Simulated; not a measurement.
Results of a calculation; reference values are marked as such.
Initial-state core-level shifts of neutral berkelium when its valence configuration changes from [Rn] 5f9 7s2. Code: a radial shooting solver on a logarithmic mesh with Libxc functionals. Model: Dirac Kohn-Sham, LDA (Slater exchange, Perdew-Wang correlation), spin-unpolarised, spherical densities, finite nucleus; open shells fill j = l - 1/2 first; Fermi nuclear charge, rms radius 5.82 fm (estimated from 0.836 A^(1/3) + 0.57 fm). Shifts are changes of the shell-averaged eigenvalues in eV (positive: less bound); the change of the density at the nucleus, which sets a Mossbauer isomer shift, is in e/bohr^3, on a base of 9.411e+06.

valence                  2s       4f      5d      6p  density at nucleus
5f7 6d2 7s2          -9.541  -10.222  -9.380  -4.942              +378.5
5f11                 +3.444   +3.758  +3.597  +1.714              -518.0
5f9 6d1 7s1          +0.494   +0.479  +0.519  +0.546              -210.2
5f9 6d0.5 7s1 7p0.5  -0.285   -0.290  -0.275  -0.276              -194.2
5f8 7s2 7p1          -6.943   -7.224  -6.927  -4.829              +269.8
5f8 6d1 7s2          -4.609   -4.921  -4.583  -2.560              +180.5
5f9 7s1.5 7p0.5      -0.615   -0.611  -0.617  -0.630               -83.7

Run times: 8 timed runs behind this needed 0.19 to 1.7 s of wall time each (median 0.21 s), on one thread (processor not recorded).
